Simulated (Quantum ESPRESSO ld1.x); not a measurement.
All-electron atom: Pa in [Rn] 5f2 6d1 7s2 (the NIST ground configuration). Method: scalar-relativistic Kohn-Sham, LDA (Slater exchange, VWN5 correlation), spin-polarised, spherical densities, point nucleus; open shells are filled with parallel spins first; computed with ld1.x of Quantum ESPRESSO 7.5.

X-ray form factor f0, the Fourier transform of the density (f0(0) = 91):

sin(theta)/lambda (1/angstrom),f0 (electrons)
0.05,89.207
0.1,85.132
0.15,80.553
0.2,76.074
0.25,71.800
0.3,67.798
0.4,60.750
0.5,54.814
0.6,49.683
0.8,41.276
1,34.873
1.25,28.703
1.5,23.827
2,17.325

Run time: the run behind this took 1.1 s on one thread (processor not recorded).
